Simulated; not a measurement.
Results of a calculation; reference values are marked as such.
Species: Ds I. Configuration: [Hg] 5f14 6p5 6d9 7s1 7p1 (a chosen configuration; the ground configuration is not known). Code: a radial shooting solver on a logarithmic mesh with Libxc functionals. Model: scalar-relativistic Kohn-Sham, PBE, spin-polarised, spherical densities, finite nucleus; open shells are filled with parallel spins first (spin-orbit coupling, left out, can overturn this in heavy ions); Fermi nuclear charge, rms radius 6.05 fm (estimated from 0.836 A^(1/3) + 0.57 fm).

X-ray form factor f0, the Fourier transform of the density (f0(0) = 110):

sin(theta)/lambda (1/angstrom),f0 (electrons)
0.05,108.412
0.1,104.498
0.15,99.510
0.2,94.199
0.25,88.975
0.3,84.029
0.4,75.180
0.5,67.646
0.6,61.228
0.8,51.053
1,43.599
1.25,36.895
1.5,31.888
2,24.089

Timing: the calculation behind this took 0.49 s of wall time on one thread (processor not recorded).
